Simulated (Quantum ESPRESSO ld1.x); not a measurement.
Fm38+, 62 electrons, occupied as [Kr] 4d10 4f14 5s2. Calculated with ld1.x of Quantum ESPRESSO 7.5: Dirac Kohn-Sham, PBEsol, spin-unpolarised, spherical densities, point nucleus.

Normalised radial functions P(r) = r R(r) (large component), r in bohr:

r            4p1/2    4d3/2    5s1/2
0.0009518   0.0856   0.0002   0.2205
0.001229    0.1057   0.0004   0.2528
0.001588    0.1315   0.0007   0.2865
0.002052    0.1647   0.0013   0.3194
0.00265     0.2075   0.0022   0.3483
0.003423    0.2629   0.0039   0.3683
0.004422    0.3339   0.0069   0.3725
0.005712    0.4234   0.0125   0.3518
0.007379    0.5327   0.0225   0.2957
0.009531    0.6591   0.0405   0.1945
0.01231     0.7917   0.0724   0.0434
0.0159      0.9055   0.1274  -0.1497
0.02054     0.9561   0.2188  -0.3550
0.02654     0.8786   0.3624  -0.5122
0.03428     0.6026   0.5701  -0.5354
0.04428     0.0927   0.8348  -0.3448
0.0572     -0.5808   1.1053   0.0648
0.07389    -1.1784   1.2624   0.5418
0.09545    -1.3204   1.1271   0.7693
0.1233     -0.7041   0.5474   0.4454
0.1593      0.5530  -0.4355  -0.3633
0.2057      1.7876  -1.4695  -1.0300
0.2658      2.2327  -2.0340  -0.7915
0.3433      1.7378  -1.8520   0.3775
0.4435      0.8800  -1.1637   1.5107
0.5728      0.2765  -0.4853   1.6465
0.74        0.0487  -0.1229   0.9471
0.9558      0.0041  -0.0166   0.2908
1.235       0.0001  -0.0010   0.0427
1.595       0.0000  0.0000   0.0025

4p1/2: eigenvalue -2923.9 eV, 2 radial nodes at r = 0.0460, 0.144 bohr, <r> = 0.273 bohr, 90 % of the charge inside 0.395 bohr. 4d3/2: eigenvalue -2242.0 eV, 1 radial node at r = 0.143 bohr, <r> = 0.301 bohr, 90 % of the charge inside 0.444 bohr. 5s1/2: eigenvalue -1543.6 eV, 4 radial nodes at r = 0.0131, 0.0552, 0.143, 0.320 bohr, <r> = 0.520 bohr, 90 % of the charge inside 0.725 bohr.

Time and hardware: the run behind this took 0.67 s of wall time on one thread (processor not recorded).
